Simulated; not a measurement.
The gradient vanishes at this geometry of TiCl2(OH)2 (point group Cs).

```xyz
7

Ti     0.2794     0.0000     0.3503
Cl     0.0629     0.0000     2.5414
Cl     2.4080     0.0000    -0.2140
O     -0.4681     1.4419    -0.3127
H     -0.9070     1.9028    -1.0262
O     -0.4681    -1.4419    -0.3127
H     -0.9070    -1.9028    -1.0262
```
Charge 0, spin multiplicity 1.

Problem. Is this stationary point a minimum or a saddle point for PBE0/def2-TZVP, restricted? Give the evidence from the Hessian.

Solution. First-order saddle, 183i cm⁻¹. Modes (cm⁻¹): 183i, 88, 122, 135, 168, 177, 184, 239, 333, 434, 497, 819 (the lowest ones). The lowest imaginary mode moves mainly H7, H5. Stepping along it and relaxing lowers the energy by 0.79 kcal/mol: the bonds are kept, in a shape that is tetrahedral (that point against this one: sorted bond angles differing by up to 17°; H–O–Ti–O torsions 0/180° against 31°), and the point group is then Cs (minimum).
